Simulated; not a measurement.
Consider the redistribution: `O[SiH](F)[SiH2]F` + `CCO[SiH2]N` → `C[SiH](F)[SiH2]F` + `N[SiH2]OCO`.

Isolated molecules relaxed with PBE0-D4/def2-TZVP; ΔE leaves out vibrations. CCSD(T)/CBS adds triple-zeta CCSD(T) − MP2 to the extrapolated MP2 energy (def2 sets, frozen cores). DFT in def2-TZVPP. One conformer a species, not always the lowest.

`O[SiH](F)[SiH2]F`:

Z-matrix (Å, degrees):
```
Si
F 1 1.601
Si 1 2.358 2 107.8
O 1 1.634 2 110.8 3 -119.8
H 1 1.480 2 107.1 3 124.8
F 3 1.612 1 106.0 2 -87.3
H 3 1.485 1 114.0 2 31.5
H 3 1.487 1 111.6 2 155.7
H 4 0.959 1 118.4 2 77.2
```

`CCO[SiH2]N`:

```xyz
14

C    -1.738    1.515    0.514
C    -0.468    0.703    0.567
O    -0.228    0.120   -0.697
Si    1.151   -0.700   -1.056
N     1.451   -2.124   -0.164
H    -2.585    0.882    0.241
H    -1.653    2.310   -0.230
H    -1.943    1.969    1.486
H    -0.553   -0.084    1.329
H     0.378    1.343    0.854
H     0.983   -1.037   -2.486
H     2.322    0.178   -0.787
H     0.894   -2.956   -0.257
H     1.989   -2.119    0.685
```

`C[SiH](F)[SiH2]F`:

Cartesian coordinates in Å:
```
C 1.452 0.086 -0.943
Si 0.225 0.788 0.262
F -0.421 2.130 -0.352
Si -1.553 -0.699 0.682
F -0.921 -2.073 1.234
H 0.977 -0.158 -1.896
H 2.263 0.794 -1.131
H 1.887 -0.831 -0.535
H 0.902 1.170 1.532
H -2.503 -0.191 1.706
H -2.310 -1.018 -0.559
```

`N[SiH2]OCO`:

Z-matrix (Å, degrees):
```
Si
O 1 1.660
N 1 1.702 2 112.2
H 1 1.482 2 110.4 3 -118.0
H 1 1.487 2 106.2 3 120.1
C 2 1.395 1 122.4 3 -153.9
H 3 1.007 1 121.7 2 64.1
H 3 1.006 1 120.6 2 -86.0
O 6 1.396 2 112.7 1 -66.1
H 6 1.096 2 106.7 1 171.1
H 6 1.096 2 111.1 1 51.7
H 9 0.962 6 108.2 2 -63.4
```

| level | ΔE (kJ/mol) |
| --- | --- |
| PBE-D4 | 108.7 |
| PBE | 108.5 |
| SCS-MP2/def2-QZVPP | 127.1 |
| CCSD/CBS(def2) | 123.9 |

What does CCSD(T)/CBS give? (Best estimate.)

Computed: +122.6 kJ/mol. The listed levels differ from it by -13.9, -14.1, 4.5, 1.3 kJ/mol.

Largest T1 diagnostic among the species: 0.012.

From PBE to PBE0 (25 % exact exchange), in def2-TZVPP and without D4, ΔE moves by +3.2 kJ/mol.

CCSD(T)/CBS has its own doubt, a few kJ/mol and more with outer-core shells, so smaller differences from it don't rank the levels.

Wall times of runs on species here (9 to 14 atoms): PBE-D4/def2-TZVPP single point (4 runs), 1.7 to 3.5 s each; PBE0-D4/def2-TZVPP single point (4 runs), 2 to 4 s each; MP2/def2-QZVPP single point (4 runs), 12 to 46 s each; PBE0-D4/def2-TZVP relaxation (4 runs), 21 to 72 s each; PBE0-D4/def2-TZVP vibrational analysis (2 runs), 76 s to 2.2 min each; CCSD(T)/def2-TZVPP single point (4 runs), 85 s to 6.5 min each. They ran on 4 threads of Arm Neoverse V1 or Arm Neoverse V2. The hosts were shared, and the program was a development build.
